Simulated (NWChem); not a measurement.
System: CH5AlAsF; SMILES [AsH2][Al]([CH3])[F]

```xyz
9

Al    -0.0495     1.0775     0.0348
As     0.0266    -1.3464    -0.0542
H     -0.9820    -1.4340     1.0863
H      1.2223    -1.3606     0.8951
F     -1.5842     1.7448     0.0718
C      1.4583     2.3034    -0.0189
H      1.3158     3.0613    -0.8070
H      2.4199     1.7973    -0.1953
H      1.5362     2.8492     0.9370
```
Atoms are numbered in this order, from 1.

Level: PBE0/def2-SVP (NWChem), optimised geometry, unscaled harmonic frequencies. 

```csv
frequency (cm⁻¹),IR intensity (km/mol)
38,0.0
84,3.4
125,1.2
174,12.9
189,22.9
323,20.1
471,2.9
555,4.3
637,36.2
652,56.6
689,88.3
863,122.3
989,20.9
1209,26.1
1417,3.7
1421,2.4
2208,62.3
2226,72.9
3048,1.5
3145,1.3
3165,2.1
```

```
Item                                                                                Value
-----------------------------------------------------------------------  ----------------
zero-point energy                                                           33.8 kcal/mol
thermal correction to the enthalpy at 298.15 K (with zero-point energy)     39.2 kcal/mol
heat capacity Cv                                                         23.7 cal/(mol K)
entropy at 298.15 K and 1 atm (symmetry number 1)                        89.1 cal/(mol K)
dipole moment                                                                      1.85 D
```

Rigid rotor and harmonic oscillator; modes under 100 cm⁻¹ make the entropy uncertain.
